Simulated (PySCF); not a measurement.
Intended: H$_{4}$CdSi, singlet, geometry from GFN2-xTB (such geometries of metal compounds can be far from the true shape) (core potentials on Cd), CASSCF(8,7)/def2-SVP (PySCF).

Here is a job for PySCF.
```python
from pyscf import gto, scf, mcscf
import numpy

mol = gto.M(
    atom='''
Cd   -0.54820747   -0.35828467   -0.06651013
H    -2.25184409   -0.42013174   -0.54952398
Si    1.59371498    0.96621779    0.21303805
H     2.35602867    0.89218881    1.47395324
H     1.25527473    2.41602245    0.09955772
H     2.64248945    0.78253550   -0.81403321
''',
    basis='def2-svp',
    ecp={'Cd': 'def2-svp'},
    verbose=4,
)

mf = scf.RHF(mol)
mf.kernel()
mc = mcscf.CASSCF(mf, 70, 8)
mc.fix_spin_(ss=0.0)
mc.kernel()
occ = numpy.linalg.eigvalsh(mc.fcisolver.make_rdm1(mc.ci, mc.ncas, mc.nelecas))[::-1]
ss = mc.fcisolver.spin_square(mc.ci, mc.ncas, mc.nelecas)[0]
print('natural occupations', occ.round(4), ' <S^2>', round(ss, 4))
```

What the program printed (banner, timings and long lists left out):

```
method = RHF
initial guess = minao
damping factor = 0
level_shift factor = 0
DIIS = <class 'pyscf.scf.diis.CDIIS'>
diis_start_cycle = 1
diis_space = 8
diis_damp = 0
SCF conv_tol = 1e-09
SCF conv_tol_grad = None
SCF max_cycles = 50
direct_scf = True
direct_scf_tol = 1e-13
Set gradient conv threshold to 3.16228e-05
Initial guess from minao.
init E= -443.079007595456
  HOMO = -0.642261742418701  LUMO = -0.442532173677126  gap/eV = 5.43492
cycle= 1 E= -457.396153180883  delta_E= -14.3  |g|= 1.48  |ddm|= 3.41
  HOMO = -0.219874862748335  LUMO = 0.099643886133321  gap/eV = 8.69455
cycle= 2 E= -457.779705021404  delta_E= -0.384  |g|= 0.98  |ddm|= 3.01
  HOMO = -0.320777655171412  LUMO = 0.0436412046321317  gap/eV = 9.91634
cycle= 3 E= -457.956204896381  delta_E= -0.176  |g|= 0.0625  |ddm|= 0.85
  HOMO = -0.342359742945881  LUMO = 0.0302313282837703  gap/eV = 10.13872
cycle= 4 E= -457.958746002595  delta_E= -0.00254  |g|= 0.0167  |ddm|= 0.175
  HOMO = -0.344527100125561  LUMO = 0.0293547636098034  gap/eV = 10.17384
cycle= 5 E= -457.959002933278  delta_E= -0.000257  |g|= 0.00304  |ddm|= 0.0641
  HOMO = -0.344991307593325  LUMO = 0.0289168800450676  gap/eV = 10.17456
cycle= 6 E= -457.959012450027  delta_E= -9.52e-06  |g|= 0.000947  |ddm|= 0.0129
  HOMO = -0.345046127621593  LUMO = 0.0288651733580986  gap/eV = 10.17464
cycle= 7 E= -457.959013164624  delta_E= -7.15e-07  |g|= 0.000287  |ddm|= 0.00323
  HOMO = -0.345059296128596  LUMO = 0.0288689119671323  gap/eV = 10.17510
cycle= 8 E= -457.959013265271  delta_E= -1.01e-07  |g|= 7.42e-05  |ddm|= 0.00127
  HOMO = -0.345052625965053  LUMO = 0.0288657051589792  gap/eV = 10.17484
cycle= 9 E= -457.959013273453  delta_E= -8.18e-09  |g|= 2.11e-05  |ddm|= 0.000299
  HOMO = -0.345055592980557  LUMO = 0.0288641011512281  gap/eV = 10.17487
cycle= 10 E= -457.959013274059  delta_E= -6.07e-10  |g|= 5.66e-06  |ddm|= 7.46e-05
  HOMO = -0.345054740798624  LUMO = 0.0288644161651213  gap/eV = 10.17486
Extra cycle  E= -457.95901327409  delta_E= -3.01e-11  |g|= 2.6e-06  |ddm|= 1.43e-05
converged SCF energy = -457.95901327409
Traceback (most recent call last):
  File "input.py", line 22, in <module>
  File "site-packages/pyscf/mcscf/mc1step.py", line 870, in kernel
  File "site-packages/pyscf/mcscf/casci.py", line 878, in check_sanity
AssertionError
```

Problem. What went wrong, and how is it mended?

Solution. The active space reaches past the basis. The run stops with an error: `AssertionError`. Mend: 7 orbitals.
```diff
 mf.kernel()
-mc = mcscf.CASSCF(mf, 70, 8)
+mc = mcscf.CASSCF(mf, 7, 8)
 mc.fix_spin_(ss=0.0)
```
The mended run converges to -458.00316 Eh.
